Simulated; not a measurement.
All-electron atom: U69+ in [Ar] 3d5.

Method: Dirac Kohn-Sham, relativistic LDA (MacDonald-Vosko exchange, VWN5 correlation), spin-unpolarised, spherical densities, finite nucleus; open shells fill j = l - 1/2 first; Fermi nuclear charge, rms radius 5.8571 fm; computed with a radial shooting solver on a logarithmic mesh with Libxc functionals.

Energy parts (Ry):
part                        energy
total                  -45835.8246
kinetic                 57608.5546
electron-nucleus      -108574.9618
Hartree                  5538.6012
exchange-correlation     -408.0186

Orbitals (lengths in bohr, moments of r in powers of bohr; r(90%) holds 90 % of the orbital's charge):
[
 {"orbital": "1s1/2", "occ.": "2", "eigenvalue (Ry)": "-8818.138", "r(90%)": "0.0254", "<r>": "0.01373", "<r^2>": "0.0002647"},
 {"orbital": "2s1/2", "occ.": "2", "eigenvalue (Ry)": "-1951.925", "r(90%)": "0.0894", "<r>": "0.05655", "<r^2>": "0.003857"},
 {"orbital": "2p1/2", "occ.": "2", "eigenvalue (Ry)": "-1900.767", "r(90%)": "0.0774", "<r>": "0.04577", "<r^2>": "0.002653"},
 {"orbital": "2p3/2", "occ.": "4", "eigenvalue (Ry)": "-1621.159", "r(90%)": "0.0905", "<r>": "0.05578", "<r^2>": "0.003785"},
 {"orbital": "3s1/2", "occ.": "2", "eigenvalue (Ry)": "-738.1419", "r(90%)": "0.209", "<r>": "0.1421", "<r^2>": "0.02322"},
 {"orbital": "3p1/2", "occ.": "2", "eigenvalue (Ry)": "-716.9931", "r(90%)": "0.200", "<r>": "0.1327", "<r^2>": "0.02062"},
 {"orbital": "3p3/2", "occ.": "4", "eigenvalue (Ry)": "-645.8412", "r(90%)": "0.221", "<r>": "0.1487", "<r^2>": "0.02564"},
 {"orbital": "3d3/2", "occ.": "4", "eigenvalue (Ry)": "-615.4690", "r(90%)": "0.195", "<r>": "0.1270", "<r^2>": "0.01874"},
 {"orbital": "3d5/2", "occ.": "1", "eigenvalue (Ry)": "-600.2933", "r(90%)": "0.201", "<r>": "0.1317", "<r^2>": "0.02004"}
]

The highest occupied level is 3d5/2 at -8167.4 eV. For comparison, the ionisation energy in NIST's Atomic Spectra Database is 8260 eV (theoretical). In exact Kohn-Sham theory the highest level is minus the ionisation energy; the functional's error, spin-orbit coupling or QED terms that a run lacks, the filling of open shells and the uncertainty of a tabulated value can all part the two.

Beside tabulated values, note that spin-unpolarised runs miss the spin-polarisation part of the exchange energy of open shells.

Cost: the calculation behind this needed 0.07 s on one thread (processor not recorded).
